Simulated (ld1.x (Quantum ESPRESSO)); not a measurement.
## erbium: TM pseudisation with PBE, non-relativistic reference atom.

erbium (Er), norm-conserving Troullier–Martins (Kleinman–Bylander form), made with ld1.x (Quantum ESPRESSO) 7.5 (PBE, non-relativistic). Core [Kr] 4d10 4f11, reference 5s2 5p6 5d1 6s1.75 6p0 (charge +0.25). Waves: 5p (bound): rc 1.90 bohr; 5d (bound): rc 2.95 bohr; 5s (bound): rc 1.20 bohr. Local part: the s channel. Core correction: a·sin(br)/r model core inside 0.90 bohr.

Occupied shells without a wave of their own: 6s. They enter only through the test configuration that unscreens the potential, and ld1.x also counts them in the model core charge.

All-electron outer shells of the reference configuration (PBE, non-relativistic, ld1.x):

```tsv
shell	level (eV)	outermost node (bohr)	outermost maximum (bohr)
5s	-49.22	0.65	1.20
5p	-30.06	0.67	1.31
4f	-16.00	–	0.50
6s	-5.16	1.61	3.42
5d	-4.30	0.73	1.81
6p	-2.49	1.86	4.34
```

What the tests gave:

- Cutoffs needed: 70 Ry and 140 Ry (the cutoffs (Ry, on a coarse ladder) from which the occupation-weighted sum of valence levels, in a spherical-Bessel basis at the reference potential, stays within 10 and 1 mRy of its value at 400 Ry)
- Ghost test: ghost state, extra bound levels that the all-electron valence spectrum of the same l lacks: p at -271.8 eV; a true bound ghost makes a file unfit for plane-wave use (spherical-Bessel basis up to 400 Ry, 20 bohr box)
- Largest excitation error: -889 meV (all-electron minus pseudo) for 5s2 5p6 5d0 6s0 6p0, out of 7 test configurations

Note: ghost state, extra bound levels that the all-electron valence spectrum of the same l lacks: p at -271.8 eV. A true bound ghost makes a file unfit for plane-wave use. ld1.x takes every shell without a wave as core, so the model core holds the 6s electrons as well and exchange and correlation see them twice. This cancels in the reference configuration, but the file is broken for other ones, and its errors say nothing about a proper core correction.

Generation and tests took about 2.7 s on one core of a shared server CPU.
